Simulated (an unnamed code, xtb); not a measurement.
One start relaxed at several levels (xtb for GFN2-xTB, else the unnamed code in def2-TZVP with def2 ECPs; correlated levels with the program's default frozen cores; the unnamed code runs unrestricted): SbH2, start shape: linear.

```xyz
3

Sb     0.0000     0.0000     0.0000
H      0.5109     1.0830     1.1399
H     -0.5109    -1.0830    -1.1399
```
Charge 0, spin multiplicity 2.

The start has about D∞h symmetry, which a relaxation tends to keep; saddle points are then followed down their imaginary modes, and whether a run stops on one can hang on numerical noise. Bonds are judged by distance (1.2 times the sum of covalent radii, 1.32 for bridging hydrogen, 1.5 where pieces are held stiffly; atoms across a flat four-ring of two O, N, S or halogen bridges, and doubly bridged s-block atoms, are not joined).

The multiplicity alone is fixed; the levels may sit in different spatial states.

```tsv
level	first stationary point	lowering from it (kcal/mol)	final structure	point group	Sb–H bonds (Å)	lowest mode (cm⁻¹)	rough cost (core-s, shared machine)
GFN2-xTB	saddle of order 2, 1096i, 1096i cm⁻¹	70.7	same bonds, bent, 87°	C2v	1.717	838	-
HF	minimum	0.0	same bonds, bent, 92°	C2v	1.700	926	20
CAM-B3LYP	minimum	0.0	same bonds, bent, 91°	C2v	1.706	862	30
MP2	minimum	0.0	same bonds, bent, 90°	C2v	1.691	876	30
CCSD(T)	minimum	0.0	same bonds, bent, 90°	C2v	(withheld)	(withheld)	400
```

Estimate the withheld CCSD(T) entries.


- CCSD(T), Sb–H bonds (Å): 1.705
- CCSD(T), lowest mode (cm⁻¹): 853

Spin–orbit coupling is left out, which matters for heavy atoms.
GFN2-xTB: This xTB method has no spin polarisation; the multiplicity only sets the occupations.
HF: At the end point <S²> = 0.77.
HF, CAM-B3LYP, MP2, CCSD(T): The run left the line of its start without a push: numerical noise or an electronic solution of lower symmetry bent it.
CAM-B3LYP: At the end point <S²> = 0.75.
MP2, CCSD(T): At the end point <S²> of the reference = 0.77.
CCSD(T): Frozen orbitals beyond the core potentials: 4.
